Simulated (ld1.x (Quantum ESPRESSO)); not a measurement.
Scattering properties, PAW potential for holmium

| Quantity | Value |
| --- | --- |
| Element | Ho |
| Generator | ld1.x (Quantum ESPRESSO) 7.5 |
| Type | PAW |
| Functional | PBEsol |
| Relativity | fully relativistic |
| Frozen core | [Kr] 4d10 4f10 |
| Valence charge | 11 |
| Reference configuration | 5s2 5p6 5d1 6s0.5 6p0 (charge +1.5) |
| Partial waves | 5s (bound): rcut 2.05, rcutus 2.40 bohr; 6s (bound): rcut 2.05, rcutus 2.40 bohr; 5p (bound): rcut 1.90, rcutus 2.05 bohr; 6p (bound, empty): rcut 1.90, rcutus 2.05 bohr; 5d (bound): rcut 2.45, rcutus 3.20 bohr; 5d channel at 0.1 Ry: rcut 2.45, rcutus 3.20 bohr |
| Local potential | all-electron potential smoothed inside 3.05 bohr (lloc = -1) |
| Core correction | Bessel-smoothed model core inside 1.65 bohr |
| Augmentation charge | BESSEL, radius 1.45 bohr |

Open shells are filled in proportion to 2j + 1 (rel_dist='average').

The phase is arctan(r·u′/u) with u = r·R(r), unwrapped; energies in Ry, scanned from -7 to 5 Ry. A pole is an energy at which the radial function vanishes at the test radius. The pseudo phase is shifted by a multiple of π to meet the all-electron one at the reference energy, and phase errors are pseudo minus all-electron; the curves can meet again beyond the range given. Levels narrower than the energy grid can be missing from the lists of poles.

| channel | radius (bohr) | reference energy (Ry) | poles, all-electron | poles, pseudo | unbroken range about the reference energy with phases within 0.05 rad | phase error 1 Ry above the reference energy (rad) |
| --- | --- | --- | --- | --- | --- | --- |
| p1/2 | 3.50 | -0.64 | -3.15, 0.93 | -3.15, 0.93 | below 2.9 | +0.000 |
| p3/2 | 3.50 | -0.60 | -2.75, 1.19 | -2.75, 1.20 | below 3.4 | +0.000 |
| d3/2 | 3.50 | -0.87 | -0.60, 2.87 | -0.60, 2.51 | below 0.8 | -0.000 |
| d5/2 | 3.50 | -0.84 | -0.55, 2.95 | -0.55, 2.58 | below 0.9 | -0.000 |

The ghost test of this file was not conclusive.

Phases in the p3/2 channel:

| E (Ry) | all-electron | pseudo |
| --- | --- | --- |
| -7.00 | 1.453 | 1.453 |
| -6.48 | 1.447 | 1.447 |
| -5.96 | 1.441 | 1.441 |
| -5.44 | 1.433 | 1.433 |
| -4.92 | 1.423 | 1.423 |
| -4.40 | 1.412 | 1.412 |
| -3.88 | 1.395 | 1.395 |
| -3.36 | 1.369 | 1.369 |
| -2.84 | 1.057 | 1.057 |
| -2.32 | -1.785 | -1.784 |
| -1.80 | -1.852 | -1.852 |
| -1.28 | -1.969 | -1.969 |
| -0.76 | -2.335 | -2.335 |
| -0.24 | -3.851 | -3.851 |
| 0.28 | -4.484 | -4.483 |
| 0.80 | -4.647 | -4.646 |
| 1.32 | -4.730 | -4.729 |
| 1.84 | -4.794 | -4.793 |
| 2.36 | -4.868 | -4.866 |
| 2.88 | -4.999 | -4.991 |
| 3.40 | -5.459 | -5.405 |
| 3.92 | -7.160 | -7.085 |
| 4.44 | -7.601 | -7.584 |
| 4.96 | -7.721 | -7.713 |

The run behind this took 1.6 s of wall time on one thread (processor not recorded).
